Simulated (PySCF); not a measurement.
IK, charge -1, doublet, at the geometry of the source list (a state made from the parent by changing its charge; the spin is typed, not shown lowest) (core potentials on I).

PySCF was given this input:
```python
from pyscf import gto, scf

mol = gto.Mole()
mol.atom = '''
    K    -1.058900   -0.752200   -0.902200
    I     1.058900    0.752200    0.902200
'''
mol.basis = 'def2-tzvp'
mol.ecp = {'I': 'def2-tzvp'}
mol.charge = -1
mol.spin = 1
mol.verbose = 4
mol.build()

mf = scf.UHF(mol)
mf.kernel()
```

Estimate the number of basis functions that HF/def2-TZVP (PySCF) returns for this input.

83

Estimate the Mulliken (on the basis functions themselves) charges in atom order that HF/def2-TZVP returns for this input.

K1 -0.13, I2 -0.87

Give the total energy at the level HF/def2-TZVP.

-895.9252 Eh

Give the nuclear repulsion energy at the level HF/def2-TZVP.

79.4702 Eh

Predict the <S^2> from HF/def2-TZVP.

0.750

These values belong to the state on which the SCF converged, which isn't shown to be the lowest.
